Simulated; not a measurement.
Reactions of C$_{2}$H$_{8}$OSSn (`C[O][SnH]([CH3])[SH]`).

Program: an electronic-structure code. Geometries: PBE0-D4/def2-TZVP. ΔE: electronic, gas phase. CCSD(T)/CBS is the MP2 limit (def2-TZVPP, def2-QZVPP) plus CCSD(T) − MP2 in def2-TZVPP, frozen cores. This one scheme is used for every species. Functionals use def2-TZVPP. B3LYP here is the variant with VWN-RPA as its local correlation; programs differ in this. No spin–orbit coupling; open shells (•) take unrestricted orbitals. Elements past krypton have def2 core potentials. For Mg, Sn outer-core shells are correlated without core-valence functions, which leaves a few kJ/mol of doubt a bond. Each species was taken in one conformer, which may not be the lowest.

```json
{"reaction": "`C[O][SnH]([CH3])[SH]` → `C[O]`• + `[CH3][SnH][SH]`•", "MP2/CBS(def2) (kJ/mol)": "403", "B3LYP-D4 (kJ/mol)": "315", "PBE0-D4 (kJ/mol)": "320", "ωB97M-V (kJ/mol)": "337", "CCSD(T)/CBS(def2) (kJ/mol)": "365"}
{"reaction": "`C[O][SnH]([CH3])[SH]` + `[OH][Mg][O][SiH3]` → `C[O][Mg][O][SiH3]` + `C[O][SnH2][SH]`", "MP2/CBS(def2) (kJ/mol)": "118", "B3LYP-D4 (kJ/mol)": "94", "PBE0-D4 (kJ/mol)": "97", "ωB97M-V (kJ/mol)": "99", "CCSD(T)/CBS(def2) (kJ/mol)": "106"}
{"reaction": "`C[O][SnH]([CH3])[SH]` + H₂O → `[CH3][SnH]([OH])[SH]` + CH₃OH", "MP2/CBS(def2) (kJ/mol)": "4", "B3LYP-D4 (kJ/mol)": "-1", "PBE0-D4 (kJ/mol)": "-2", "ωB97M-V (kJ/mol)": "-3", "CCSD(T)/CBS(def2) (kJ/mol)": "2"}
{"reaction": "`C[O][SnH]([CH3])[SH]` + HCl → `C[O][SnH]([SH])[Cl]` + CH₄", "MP2/CBS(def2) (kJ/mol)": "-111", "B3LYP-D4 (kJ/mol)": "-117", "PBE0-D4 (kJ/mol)": "-112", "ωB97M-V (kJ/mol)": "-112", "CCSD(T)/CBS(def2) (kJ/mol)": "-109"}
{"reaction": "`C[O][SnH]([CH3])[SH]` → `[CH2]` (triplet) + `[CH3][SnH]([OH])[SH]`", "MP2/CBS(def2) (kJ/mol)": "385", "B3LYP-D4 (kJ/mol)": "376", "PBE0-D4 (kJ/mol)": "375", "ωB97M-V (kJ/mol)": "380", "CCSD(T)/CBS(def2) (kJ/mol)": "377"}
{"reaction": "`C[O][SnH]([CH3])[SH]` + `C=CC` → `C=C[CH2][SnH]([CH3])[O]C` + H₂S", "MP2/CBS(def2) (kJ/mol)": "83", "B3LYP-D4 (kJ/mol)": "87", "PBE0-D4 (kJ/mol)": "88", "ωB97M-V (kJ/mol)": "87", "CCSD(T)/CBS(def2) (kJ/mol)": "83"}
{"reaction": "`C[O][SnH]([CH3])[SH]` + `O[SiH](S)S` → `CS[SiH](O)S` + `[CH3][SnH]([OH])[SH]`", "MP2/CBS(def2) (kJ/mol)": "-55", "B3LYP-D4 (kJ/mol)": "-44", "PBE0-D4 (kJ/mol)": "-49", "ωB97M-V (kJ/mol)": "-47", "CCSD(T)/CBS(def2) (kJ/mol)": "-49"}
{"reaction": "`C[O][SnH]([CH3])[SH]` + H₂ → `C[O][SnH2][SH]` + CH₄", "MP2/CBS(def2) (kJ/mol)": "-12", "B3LYP-D4 (kJ/mol)": "-28", "PBE0-D4 (kJ/mol)": "-28", "ωB97M-V (kJ/mol)": "-28", "CCSD(T)/CBS(def2) (kJ/mol)": "-20"}
{"reaction": "`C[O][SnH]([CH3])[SH]` → CH₃OH + `[CH3][Sn][SH]`", "MP2/CBS(def2) (kJ/mol)": "52", "B3LYP-D4 (kJ/mol)": "27", "PBE0-D4 (kJ/mol)": "41", "ωB97M-V (kJ/mol)": "46", "CCSD(T)/CBS(def2) (kJ/mol)": "52"}
{"reaction": "`C[O][SnH]([CH3])[SH]` + CH₃OH → `C[O][SnH]([SH])[O]C` + CH₄", "MP2/CBS(def2) (kJ/mol)": "-41", "B3LYP-D4 (kJ/mol)": "-45", "PBE0-D4 (kJ/mol)": "-35", "ωB97M-V (kJ/mol)": "-40", "CCSD(T)/CBS(def2) (kJ/mol)": "-41"}
```

Largest T1 diagnostic: 0.019, for `C[O]`•.

Wall-clock times of runs on species here (2 to 19 atoms): PBE0-D4/def2-TZVPP single point (21 runs), 0.05 to 9.5 s each on 2 to 4 threads, plus one NVIDIA H100 GPU for 3 of the runs; B97M-V/def2-TZVPP single point (17 runs), 0.15 to 9.5 s each on 2 to 4 threads, plus one NVIDIA H100 GPU for one of the runs; CCSD(T)/def2-QZVPP single point (7 runs), 0.15 to 87 s each on 2 threads; MP2/def2-QZVPP single point (14 runs), 3.7 to 29 s each on 2 to 4 threads, plus one NVIDIA H100 GPU for 4 of the runs; CCSD(T)/def2-TZVPP single point (21 runs), 0.1 s to 4 min each on 2 to 4 threads, plus one NVIDIA H100 GPU for 4 of the runs; PBE0-D4/def2-TZVP vibrational analysis (16 runs), 0.15 s to 3.1 min each on 2 to 4 threads. They ran on various AMD EPYC, Arm Neoverse and Intel Xeon processors (where recorded). Some hosts and some GPUs were shared, so the times are rough. The program was a development build.
